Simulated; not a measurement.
Input:

Input:
```yaml
crystal:
  periodic: [false, false, false]
  atoms:
    - {symbol: Al, position_ang: [-0.00000000, -0.00000000, -1.20443026]}
    - {symbol: Cl, position_ang: [0.00000000, 0.00000000, 0.92103490]}
basis:
  gaussian:
    orbitals: def2-TZVPD
hamiltonian:
  xc: {name: r2SCANh}
magnetization: {spin_polarized: true, initial_magnetization: 2}
output: {forces: true}
```

Task: Which total energy does the run end on?

Result: -702.54117 Eh (r2SCANh/def2-TZVPD). The basis has 89 functions.

This is an excited triplet: at this geometry the singlet lies 2.97 eV lower at CCSD(T)/CBS(aug-cc-pV(T+d)Z,aug-cc-pV(Q+d)Z).
